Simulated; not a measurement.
The numbers below are computed, except where a source is named.
Ar4+, 14 electrons, occupied as [Ne] 3s2 3p2 (the NIST ground configuration). Level of theory: scalar-relativistic Kohn-Sham, LDA (Slater exchange, Perdew-Wang correlation), spin-polarised, spherical densities, finite nucleus; open shells are filled with parallel spins first; Fermi nuclear charge, rms radius 3.4274 fm (a radial shooting solver on a logarithmic mesh with Libxc functionals).

Local quantities along the radius. ELF = 1/(1 + alpha^2) is the electron localisation function; alpha = (tau - tau_W)/tau_unif compares the Pauli kinetic energy density with that of the uniform gas (summed over spins). tau is taken from the large components.

| r (bohr) | ELF | alpha |
|---|---|---|
| 0.004521 | 1.000 | 0.01212 |
| 0.005097 | 1.000 | 0.01240 |
| 0.005701 | 1.000 | 0.01271 |
| 0.006428 | 1.000 | 0.01312 |
| 0.007247 | 1.000 | 0.01362 |
| 0.008171 | 1.000 | 0.01421 |
| 0.009213 | 1.000 | 0.01492 |
| 0.01039 | 1.000 | 0.01577 |
| 0.01171 | 1.000 | 0.01681 |
| 0.01321 | 1.000 | 0.01807 |
| 0.01489 | 1.000 | 0.01962 |
| 0.01679 | 1.000 | 0.02154 |
| 0.01878 | 0.999 | 0.02376 |
| 0.02117 | 0.999 | 0.02675 |
| 0.02387 | 0.999 | 0.03058 |
| 0.02691 | 0.999 | 0.03558 |
| 0.03035 | 0.998 | 0.04222 |
| 0.03421 | 0.997 | 0.05119 |
| 0.03858 | 0.996 | 0.06359 |
| 0.04349 | 0.993 | 0.08114 |
| 0.04904 | 0.989 | 0.1066 |
| 0.05529 | 0.980 | 0.1444 |
| 0.06234 | 0.961 | 0.2018 |
| 0.06973 | 0.926 | 0.2835 |
| 0.07862 | 0.851 | 0.4177 |
| 0.08864 | 0.720 | 0.6231 |
| 0.09995 | 0.542 | 0.9191 |
| 0.1127 | 0.375 | 1.290 |
| 0.1271 | 0.272 | 1.637 |
| 0.1433 | 0.238 | 1.790 |
| 0.1615 | 0.268 | 1.651 |
| 0.1821 | 0.364 | 1.322 |
| 0.2053 | 0.510 | 0.9797 |
| 0.2297 | 0.649 | 0.7351 |
| 0.259 | 0.759 | 0.5628 |
| 0.292 | 0.824 | 0.4615 |
| 0.3292 | 0.856 | 0.4105 |
| 0.3712 | 0.862 | 0.4003 |
| 0.4185 | 0.840 | 0.4366 |
| 0.4718 | 0.766 | 0.5522 |
| 0.532 | 0.589 | 0.8357 |
| 0.5998 | 0.322 | 1.452 |
| 0.6763 | 0.150 | 2.382 |
| 0.7625 | 0.116 | 2.767 |
| 0.8529 | 0.188 | 2.077 |
| 0.9616 | 0.435 | 1.139 |
| 1.084 | 0.725 | 0.6166 |
| 1.222 | 0.857 | 0.4091 |
| 1.378 | 0.891 | 0.3504 |
| 1.554 | 0.881 | 0.3672 |
| 1.752 | 0.835 | 0.4442 |
| 1.976 | 0.734 | 0.6024 |
| 2.228 | 0.548 | 0.9087 |
| 2.511 | 0.300 | 1.528 |
| 2.809 | 0.116 | 2.755 |
| 3.167 | 0.028 | 5.844 |
| 3.571 | 0.005 | 14.20 |
| 4.026 | 0.001 | 40.06 |
| 4.54 | 0.000 | 133.3 |

On this mesh the ELF has minima near r = 0.14, 0.76 bohr, which separate the shells, and maxima near 0.37 (0.86), 1.4 (0.89).

The calculation behind this took 0.1 s of wall time on one thread (processor not recorded).
